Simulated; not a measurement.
The numbers below are computed, except where a source is named.
Coulomb parameter of the 6d shell of the hassium ion Hs+ in the model configuration [Rn] 5f14 6d6 7s1, as a second difference U = [E(n + 1) + E(n - 1) - 2 E(n)] / (1)^2 with all orbitals relaxed. "Bare": the charge of the atom changes with n. "Screened": the 7s shell takes up the change at fixed total charge, which measures U(6d,6d) + U(7s,7s) - 2 U(6d,7s). Level of theory: scalar-relativistic Kohn-Sham, LDA (Slater exchange, Perdew-Wang correlation), spin-unpolarised, spherical densities, point nucleus (a radial shooting solver on a logarithmic mesh with Libxc functionals). Estimate both.

Answer. U(bare) = 9.379 eV, U(screened by 7s) = 0.399 eV, against the Slater integral F0(6d,6d) = 12.363 eV with frozen orbitals.

Time and hardware: 5 timed runs behind this took 0.18 to 0.2 s of wall time each (median 0.18 s), on one thread (processor not recorded).
